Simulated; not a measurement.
# From C to Sn: the atomisation energy (no zero-point term)

One atom is swapped for its congeners: C4H10 (isobutane) `CC(C)C`; SiH(CH3)3; GeH(CH3)3; SnH(CH3)3. All are singlets with charge 0.

Shapes, held fixed at every level: PBE0-D4/def2-TZVP. Programs: an electronic-structure code. Values in eV.

| level | C4H10 | SiH(CH3)3 | GeH(CH3)3 | SnH(CH3)3 |
| --- | --- | --- | --- | --- |
| SPW92/def2-TZVPP | 63.48 | 59.75 | 58.30 | 56.47 |
| PBE-D4/def2-TZVPP | 57.25 | 54.02 | 52.45 | 50.75 |
| wB97M-V/def2-TZVPP | 56.61 | 53.82 | 52.09 | 50.46 |
| MP2/def2-SVP | 54.58 | 51.13 | 49.73 | 47.86 |
| MP2/def2-TZVPP | 55.69 | 52.70 | 51.37 | 49.50 |
| CCSD/def2-TZVPP | 54.85 | 52.10 | 50.79 | 49.05 |
| CCSD(T)/def2-TZVPP | 55.41 | 52.59 | 51.31 | 49.60 |

At CCSD(T)/def2-TZVPP the atomisation energy falls at every step, from 55.41 to 49.60 eV. Every level shows the same order. For atoms past krypton def2 sets carry core potentials with scalar relativity. Relativity is left out for Ge unless named. Correlated rows may include outer-core shells of Ge, Sn, which these sets cover unevenly. Spin-orbit coupling, which grows down the group, is left out (summed over each molecule's free atoms 0.01, 0.03, 0.13, 0.32 eV).

Time and hardware: 20 timed runs behind this (inputs of 14 atoms) needed 0.85 s to 3.9 min of wall time each (median 5.8 s), on 4 threads of Intel Xeon 6975P-C or Intel Xeon Platinum 8488C (where recorded). Some hosts were shared, so the times are rough. The program was a development build.
